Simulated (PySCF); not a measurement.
# 19F chemical shifts

Calculated, not measured (PySCF 2.14): PBE0/pcSseg-1 with gauge-including orbitals, coordinates at the GFN2-xTB level. No solvent model, non-relativistic, single conformer, equivalent nuclei averaged.

Shieldings were converted by a linear fit to measured shifts: 19F: δ = 146.13 − 0.903σ +14.6 on sp3 carbon (rms 6.0 ppm, 223 shifts, 7.0 ppm with the 5 outliers that the fit left out vs CFCl3, solution or neat liquid). A few per cent of atoms miss by over 2 rms, more outside the fitted compound classes.

Task: Give the 19F shifts of `C/C(F)=P\CC(C)(C)C`, `FCC1=C(F)CNC1`, `CCO[C@H](F)OC(C)C`, `FC[C@@H]1O[C@@H]1F`.

Result: 
```
                                            compound                    environment  δ (ppm)
                                  C/C(F)=P\CC(C)(C)C           fluorine bonded to C    -39.2
[F:1][CH2:2][C:3]1=[C:4]([F:5])[CH2:6][NH:7][CH2:8]1           F5: vinylic fluorine   -133.2
[F:1][CH2:2][C:3]1=[C:4]([F:5])[CH2:6][NH:7][CH2:8]1  F1: fluorine on an sp3 carbon   -222.4
                                   CCO[C@H](F)OC(C)C      fluorine on an sp3 carbon    -70.6
            [F:1][CH2:2][C@@H:3]1[O:4][C@@H:5]1[F:6]  F6: fluorine on an sp3 carbon   -163.2
            [F:1][CH2:2][C@@H:3]1[O:4][C@@H:5]1[F:6]  F1: fluorine on an sp3 carbon   -236.1
```

Run times: 4 timed runs behind this (PBE0/pcSseg-1 NMR shielding; inputs of 10 to 23 atoms) took 21 s to 2.4 min of wall time each, on one thread of Arm Neoverse V1 (where recorded). Some hosts were shared, so the times are rough.
